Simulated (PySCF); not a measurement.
## ORD: SMILES B[Si@H]1C[C@@H]1CF, C$_{3}$H$_{8}$BFSi

Molfile (atoms numbered from 1):
```
C3H8BFSi
     RDKit          3D

 14 14  0  0  0  0  0  0  0  0999 V2000
    2.4970    0.5035    1.0024 B   0  0  0  0  0  0  0  0  0  0  0  0
    1.1117   -0.3937    0.0574 Si  0  0  1  0  0  4  0  0  0  0  0  0
   -0.5507   -0.7713    0.9394 C   0  0  0  0  0  0  0  0  0  0  0  0
   -0.6526    0.3906    0.0008 C   0  0  2  0  0  0  0  0  0  0  0  0
   -1.4903    0.2344   -1.2285 C   0  0  0  0  0  0  0  0  0  0  0  0
   -2.8334    0.4089   -0.9351 F   0  0  0  0  0  0  0  0  0  0  0  0
    3.6206    0.3355    0.7197 H   0  0  0  0  0  0  0  0  0  0  0  0
    2.2674    1.2299    1.8911 H   0  0  0  0  0  0  0  0  0  0  0  0
    1.1989   -1.2969   -1.0989 H   0  0  0  0  0  0  0  0  0  0  0  0
   -0.6464   -0.5551    1.9926 H   0  0  0  0  0  0  0  0  0  0  0  0
   -1.0881   -1.6634    0.6541 H   0  0  0  0  0  0  0  0  0  0  0  0
   -0.7808    1.3601    0.4664 H   0  0  0  0  0  0  0  0  0  0  0  0
   -1.2530    0.9863   -1.9893 H   0  0  0  0  0  0  0  0  0  0  0  0
   -1.4010   -0.7692   -1.6542 H   0  0  0  0  0  0  0  0  0  0  0  0
  1  2  1  0
  2  3  1  0
  3  4  1  0
  4  5  1  0
  5  6  1  0
  4  2  1  0
  1  7  1  0
  1  8  1  0
  2  9  1  6
  3 10  1  0
  3 11  1  0
  4 12  1  1
  5 13  1  0
  5 14  1  0
M  END
```

Method: TDDFT B3LYP/def2-SVPD circular dichroism and optical rotation, one conformer, gas phase in PySCF 2.14.0. Geometry: GFN2-xTB.

The molecule is flexible and this is one conformer; a measurement averages over conformers.

Stereocentres: Si2 S, C4 S.

**Question.** Give the optical rotatory dispersion at 633, 589.3, 546, 436, 405, 365, 355 nm.

**Answer.** [α] in deg dm⁻¹ (g/mL)⁻¹:
```tsv
λ (nm)	origin-invariant length gauge	modified velocity gauge	length gauge (centre of mass)	isotropic polarisability (au)
633	+325.9	+324.8	+333.3	92.8
589.3	+400.6	+399.5	+409.9	93.9
546	+506.9	+506.0	+519.0	95.5
436	+1181.1	+1183.6	+1212.6	104.2
405	+1705.7	+1712.9	+1753.8	110.0
365	+3418.8	+3447.5	+3526.0	127.2
355	+4399.6	+4443.3	+4542.8	136.5
```

The shortest wavelength is close to the first absorption, where this undamped response comes out too large.

**Question.** And for the mirror image at 589.3 nm?

**Answer.** -400.6 deg dm⁻¹ (g/mL)⁻¹ (origin-invariant length gauge): the same size and the opposite sign.

**Question.** What is the molar rotation [Φ] = [α]·M/100 of the geometry above at 589.3 nm?

**Answer.** With M = 101.99 g/mol, +408.6 deg cm² dmol⁻¹ (origin-invariant length gauge).

The first excitation lies at 3.95 eV (314 nm) with R = +15.6 × 10⁻⁴⁰ esu² cm² (velocity form).

Cost: the PySCF run behind this (14 atoms in its input) took 45 s of wall time on one thread of Arm Neoverse V1, with a peak memory of 0.82 GiB. The host was shared, so the time is rough.
